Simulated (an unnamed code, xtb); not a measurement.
Two isomers of C3H6FNSi

Structure X is `C=N/C=C\[SiH2]F`, a singlet and structure Y is `[H]/N=C/C(=C)[SiH2]F`, a singlet. Both are isolated molecules in the gas phase, relaxed with r2SCAN-D4/def2-SVP; the shapes shown needn't be the lowest conformers.

X (Å):

```yaml
atoms:
  - { symbol: C, position_ang: [0.9321, -2.2619, -0.7745] }
  - { symbol: C, position_ang: [0.9801, -1.0342, 1.1789] }
  - { symbol: C, position_ang: [0.5155, 0.0453, 1.8386] }
  - { symbol: F, position_ang: [-1.0768, 2.3490, 1.9937] }
  - { symbol: N, position_ang: [0.5145, -1.2501, -0.1182] }
  - { symbol: Si, position_ang: [-0.7071, 1.1456, 0.9496] }
  - { symbol: H, position_ang: [0.5659, -2.4321, -1.7958] }
  - { symbol: H, position_ang: [1.6581, -2.9899, -0.3592] }
  - { symbol: H, position_ang: [1.7048, -1.7517, 1.6074] }
  - { symbol: H, position_ang: [0.8599, 0.2461, 2.8598] }
  - { symbol: H, position_ang: [-1.9788, 0.4422, 0.6328] }
  - { symbol: H, position_ang: [-0.1214, 1.7861, -0.2584] }
```

Y (Å):

```yaml
atoms:
  - { symbol: C, position_ang: [-0.5573, -1.9487, -0.5311] }
  - { symbol: C, position_ang: [-0.5840, -0.6331, -0.2400] }
  - { symbol: C, position_ang: [0.4763, 0.2883, -0.6439] }
  - { symbol: F, position_ang: [-3.0208, -1.0435, 1.0467] }
  - { symbol: N, position_ang: [0.3500, 1.5202, -0.3145] }
  - { symbol: Si, position_ang: [-1.9825, 0.1808, 0.7184] }
  - { symbol: H, position_ang: [-1.3662, -2.6157, -0.2156] }
  - { symbol: H, position_ang: [0.2732, -2.3969, -1.0929] }
  - { symbol: H, position_ang: [1.3368, -0.1210, -1.2143] }
  - { symbol: H, position_ang: [1.1393, 2.0870, -0.6402] }
  - { symbol: H, position_ang: [-2.7236, 1.1796, -0.0935] }
  - { symbol: H, position_ang: [-1.5327, 0.7365, 2.0203] }
```

**Question.** Which of the two would you expect CCSD(T)/def2-SVP + ΔMP2/def2-TZVPP electronic energies to favour?

**Answer.** Structure Y; the calculation gives E(Y) − E(X) = −0.307 eV.

The same difference at several levels:

| level | geometry | E(Y) − E(X) (eV) | departure from the last row (eV) | job, with rough time for the two |
| --- | --- | --- | --- | --- |
| GFN2-xTB | GFN2-xTB | +0.114 | +0.421 | optimisation |
| HF/STO-3G | GFN2-xTB | −0.058 | +0.249 | single point, 0.4 s |
| r2SCAN-D4/def2-SVP//GFN2-xTB | GFN2-xTB | −0.283 | +0.024 | single point, 5 s |
| r2SCAN-D4/def2-SVP | r2SCAN-D4/def2-SVP | −0.283 | +0.024 | optimisation, 57 s |
| HF/def2-SVP | r2SCAN-D4/def2-SVP | −0.284 | +0.023 | part of the CCSD(T) run |
| MP2/def2-SVP | r2SCAN-D4/def2-SVP | −0.324 | −0.017 | part of the CCSD(T) run |
| CCSD(T)/def2-SVP | r2SCAN-D4/def2-SVP | −0.303 | +0.004 | single point |
| CCSD(T)/def2-SVP + ΔMP2/def2-TZVPP | r2SCAN-D4/def2-SVP | −0.307 |  | single point, 64 s |

As drawn, Y has 1 N–H, 1 C–C in place of 1 C–N, 1 C–H.

GFN2-xTB puts the two in the other order. The largest departure from CCSD(T)/def2-SVP + ΔMP2/def2-TZVPP is that of GFN2-xTB, 0.421 eV. The last row adds to CCSD(T) the change of the MP2 difference between the two basis sets, here −0.004 eV.

With thermal terms from frequencies at re-optimised GFN2-xTB minima (ideal gas, soft modes damped towards free rotors, one conformer each, 298.15 K, 1 atm): on the last row, ΔE + ΔZPE = −0.280, ΔH = −0.283, ΔG = −0.269 eV.

The correlated steps freeze 10 core orbitals. Codes used: unnamed code, xtb 6.7.1; the last row on 2 threads of Arm Neoverse V2 on a shared host.
